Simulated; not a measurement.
Values are calculated unless marked as measured or tabulated.
Correlation energies from several functionals, in hartree. Species: In13+ [Kr]; Pr41+ [Ar]. Code: a radial shooting solver on a logarithmic mesh with Libxc functionals. Model: non-relativistic Kohn-Sham, exchange-only LDA, spin-polarised, spherical densities, point nucleus. Every spin shell is full or empty, so the densities are truly spherical. Functionals are evaluated on that one density, not self-consistently.

functional    In13+     Pr41+
PW92        -3.8028   -2.2154
Chachiyo    -3.7607   -2.1997
P86         -2.2801   -1.2961
PW91        -2.1603   -1.0450
AM05        -3.5308   -2.0281
OP (B88)    -1.8809  -0.94742
TPSS        -1.9685  -0.89335
B95         -2.5278   -1.3492
Tao-Mo      -1.8911  -0.83823

Timing: of two timed runs behind this, the shorter needed 0.09 s of wall time and the longer 0.15 s, on one thread (processor not recorded).
